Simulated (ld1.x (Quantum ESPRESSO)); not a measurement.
How hard is this H (Z = 1) TM potential?

ld1.x (Quantum ESPRESSO) 7.5 input, shortened:

```
&input
   title='H', zed=1., rel=1, dft='BP', iswitch=3,
   config='1s1'
 /
 &inputp
   pseudotype=2, tm=.true., lloc=0,
   nlcc=.false.
 /
1
1S  1  0   1.00   0.00  1.00  1.00  0.0
 &test
   configts(1)='1s1'
 /
```

The pseudo-atom Hamiltonian at the reference potential is diagonalised in spherical Bessel functions j_l(qr) that vanish at 20 bohr, with q² up to the cutoff. All-electron valence levels (Ry): 1s -0.4874.

Question: How do the lowest levels (Ry) of each channel move with the cutoff, and are there ghosts?

Answer:

| cutoff (Ry) | s #1 | p #1 | d #1 | d #2 | f #1 | Σ f·Δε (mRy) |
| --- | --- | --- | --- | --- | --- | --- |
| 8 | -0.4278 | 0.0240 | 0.0734 | 0.1796 | 0.1179 | 59.6 |
| 12 | -0.4521 | 0.0240 | 0.0734 | 0.1796 | 0.1179 | 35.4 |
| 18 | -0.4698 | 0.0240 | 0.0734 | 0.1796 | 0.1179 | 17.6 |
| 25 | -0.4780 | 0.0240 | 0.0734 | 0.1796 | 0.1179 | 9.5 |
| 30 | -0.4818 | 0.0240 | 0.0734 | 0.1796 | 0.1179 | 5.7 |
| 40 | -0.4857 | 0.0240 | 0.0734 | 0.1796 | 0.1179 | 1.7 |
| 50 | -0.4869 | 0.0240 | 0.0734 | 0.1796 | 0.1179 | 0.5 |
| 60 | -0.4873 | 0.0240 | 0.0734 | 0.1796 | 0.1179 | 0.2 |
| 400 | -0.4874 | 0.0240 | 0.0734 | 0.1796 | 0.1179 | 0.0 |

Result: no extra level below or beside the all-electron valence levels (s, p, d, f tested); 10 mRy is reached at 25 Ry and 1 mRy at 50 Ry.

Cost: the calculation behind this took 1.2 s of wall time on one thread (processor not recorded).
